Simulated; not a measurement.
Input:

Input:
```yaml
crystal:
  periodic: [false, false, false]
  atoms:
    - {symbol: Ca, position_ang: [-0.28121009, -0.09863860, -0.75686038]}
    - {symbol: O, position_ang: [-0.33280527, -0.05175931, 1.22314709]}
    - {symbol: O, position_ang: [1.03583051, 0.29835580, 0.66900385]}
basis:
  gaussian:
    orbitals: def2-TZVPD
hamiltonian:
  xc: {name: wB97M-V}
output: {forces: true}
```

Which total energy does the run end on?

-827.96219 Eh (wB97M-V/def2-TZVPD). The basis has 116 functions.
